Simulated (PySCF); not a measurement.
**Electron correlation in Hs⁹⁷⁺ (hassium, charge +97)**

[Ne] 3s1, 2S determinant. Calculation: PySCF 2.14, in an even-tempered Gaussian basis (16 s from 42 bohr⁻², ratio 2.5; 13 p from 55 bohr⁻², ratio 2.5; 4 d from 200 bohr⁻², ratio 2.7; 4 f from 290 bohr⁻², ratio 2.7); the spin-free X2C one-electron Hamiltonian (Gaussian nucleus). Frozen: 1s2; 9 electrons correlated; the 18 highest virtual orbitals of each spin left out.

```csv
level,correlation energy (mhartree)
CCSD,-425.34
(T),-0.03
CCSD(T),-425.37
```

Diagnostics: T1 = 1.8e-05, D1 = 0.0001, largest double amplitude 0.001.

Question: Is a single reference adequate?

Answer: Yes, within this model without spin-orbit coupling: T1 lies below 0.03 and no double amplitude reaches 0.07.

At this charge the one-electron X2C treatment keeps the bare 1/r₁₂, with no two-electron picture change or Breit term. The effect here is smaller than on the frozen 1s shell; and a scalar Hamiltonian misses the large spin-orbit splitting of the p shells, which matters for ns² → np² pairs.
